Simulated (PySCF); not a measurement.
Isomers of C5H9F3P2.

All values: PBE0/pcSseg-1 (PySCF) at GFN2-xTB geometries, gas phase, one conformer each.

**Question.** Rank by dipole moment, lowest first.
A. `[CH3:1]/[C:2](=[P:3]\[CH2:4][CH2:5][PH2:6])[C:7]([F:8])([F:9])[F:10]` with C2–P3–C4–C5 179°, P3–C4–C5–P6 66°, C4–C5–P6–H -50° and 43°
B. `[CH3:1][P:2]([CH2:3][CH2:4][PH2:5])[C:6]([F:7])=[C:8]([F:9])[F:10]` with C1–P2–C3–C4 71°, P2–C3–C4–P5 51°, C3–C4–P5–H 34° and -58°, C1–P2–C6–F7 -13°
C. `[CH3:1][P:2]([CH3:3])[CH2:4]/[P:5]=[CH:6]\[C:7]([F:8])([F:9])[F:10]` with C1–P2–C4–P5 78°, P2–C4–P5–C6 85°
D. `[CH3:1][CH:2]([CH3:3])[CH2:4]/[P:5]=[P:6]\[C:7]([F:8])([F:9])[F:10]` with C1–C2–C4–P5 -172°, C2–C4–P5–P6 -173°
E. `[CH2:1]=[CH:2][P:3]([CH2:4][CH2:5][PH2:6])[C:7]([F:8])([F:9])[F:10]` with C1–C2–P3–C4 -172°, C2–P3–C4–C5 -175°, P3–C4–C5–P6 -179°, C4–C5–P6–H 170° and 77°
F. `CC(C)(C)/P=P/C(F)(F)F`

**Answer.** B (1.66 D), E (2.29 D), D (2.56 D), C (2.75 D), A (3.55 D), F (3.79 D).

**Question.** Rank by the highest Hirshfeld charge on any atom, highest value first.
A. `[CH3:1][P:2]([CH2:3][CH2:4][PH2:5])[C:6]([F:7])=[C:8]([F:9])[F:10]` with C1–P2–C3–C4 71°, P2–C3–C4–P5 51°, C3–C4–P5–H 34° and -58°, C1–P2–C6–F7 -13°
B. `[CH3:1][P:2]([CH3:3])[CH2:4]/[P:5]=[CH:6]\[C:7]([F:8])([F:9])[F:10]` with C1–P2–C4–P5 78°, P2–C4–P5–C6 85°
C. `[CH2:1]=[CH:2][P:3]([CH2:4][CH2:5][PH2:6])[C:7]([F:8])([F:9])[F:10]` with C1–C2–P3–C4 -172°, C2–P3–C4–C5 -175°, P3–C4–C5–P6 -179°, C4–C5–P6–H 170° and 77°
D. `[CH3:1][CH2:2][C@@H:3]([CH3:4])/[P:5]=[P:6]/[C:7]([F:8])([F:9])[F:10]` with C1–C2–C3–C4 177°, C2–C3–P5–P6 -61°
E. `[CH3:1]/[C:2](=[P:3]\[CH2:4][CH2:5][PH2:6])[C:7]([F:8])([F:9])[F:10]` with C2–P3–C4–C5 179°, P3–C4–C5–P6 66°, C4–C5–P6–H -50° and 43°

**Answer.** B (+0.254 e), E (+0.244 e), C (+0.207 e), D (+0.197 e), A (+0.157 e).

All values together:

```tsv
SMILES	μ (D)	HOMO (eV)	LUMO (eV)	lowest IAO charge (e)	highest IAO charge (e)	lowest Hirshfeld charge (e)	highest Hirshfeld charge (e)
C=CP(CCP)C(F)(F)F	2.29	-7.43	-0.81	-0.436 (C)	+0.625 (C)	-0.118 (C)	+0.207 (C)
CC(C)C/P=P\C(F)(F)F	2.56	-7.84	-3.20	-0.435 (C)	+0.627 (C)	-0.121 (C)	+0.205 (C)
FC(F)(F)P(CP)C1CC1	2.17	-7.52	0.02	-0.625 (C)	+0.622 (C)	-0.164 (C)	+0.206 (C)
CP(C)C/P=C\C(F)(F)F	2.75	-6.85	-2.46	-0.641 (C)	+0.794 (C)	-0.172 (C)	+0.254 (C)
CC(C)(C)/P=P/C(F)(F)F	3.79	-7.54	-3.23	-0.418 (C)	+0.633 (C)	-0.123 (C)	+0.197 (C)
C/C(=P\CCP)C(F)(F)F	3.55	-7.53	-2.21	-0.442 (C)	+0.799 (C)	-0.121 (C)	+0.244 (C)
CC[C@@H](C)/P=P/C(F)(F)F	3.78	-7.50	-3.18	-0.420 (C)	+0.633 (C)	-0.121 (C)	+0.197 (C)
CP(CCP)C(F)=C(F)F	1.66	-6.62	-0.03	-0.609 (C)	+0.506 (P)	-0.167 (C)	+0.157 (P)
```

Conformers: `[CH2:1]=[CH:2][P:3]([CH2:4][CH2:5][PH2:6])[C:7]([F:8])([F:9])[F:10]` with C1–C2–P3–C4 -172°, C2–P3–C4–C5 -175°, P3–C4–C5–P6 -179°, C4–C5–P6–H 170° and 77°; `[CH3:1][CH:2]([CH3:3])[CH2:4]/[P:5]=[P:6]\[C:7]([F:8])([F:9])[F:10]` with C1–C2–C4–P5 -172°, C2–C4–P5–P6 -173°; `[F:1][C:2]([F:3])([F:4])[P:5]([CH2:6][PH2:7])[CH:8]1[CH2:9][CH2:10]1` with C2–P5–C6–P7 176°, P5–C6–P7–H -50° and 42°, C2–P5–C8–C9 153°; `[CH3:1][P:2]([CH3:3])[CH2:4]/[P:5]=[CH:6]\[C:7]([F:8])([F:9])[F:10]` with C1–P2–C4–P5 78°, P2–C4–P5–C6 85°; `[CH3:1]/[C:2](=[P:3]\[CH2:4][CH2:5][PH2:6])[C:7]([F:8])([F:9])[F:10]` with C2–P3–C4–C5 179°, P3–C4–C5–P6 66°, C4–C5–P6–H -50° and 43°; `[CH3:1][CH2:2][C@@H:3]([CH3:4])/[P:5]=[P:6]/[C:7]([F:8])([F:9])[F:10]` with C1–C2–C3–C4 177°, C2–C3–P5–P6 -61°; `[CH3:1][P:2]([CH2:3][CH2:4][PH2:5])[C:6]([F:7])=[C:8]([F:9])[F:10]` with C1–P2–C3–C4 71°, P2–C3–C4–P5 51°, C3–C4–P5–H 34° and -58°, C1–P2–C6–F7 -13°.

Run times: 8 timed runs behind this (PBE0/pcSseg-1 NMR shielding; inputs of 19 atoms) took 41 s to 2.3 min of wall time each (median 73 s), on one thread of various Arm Neoverse and Intel Xeon processors (where recorded). Some hosts were shared with other jobs.
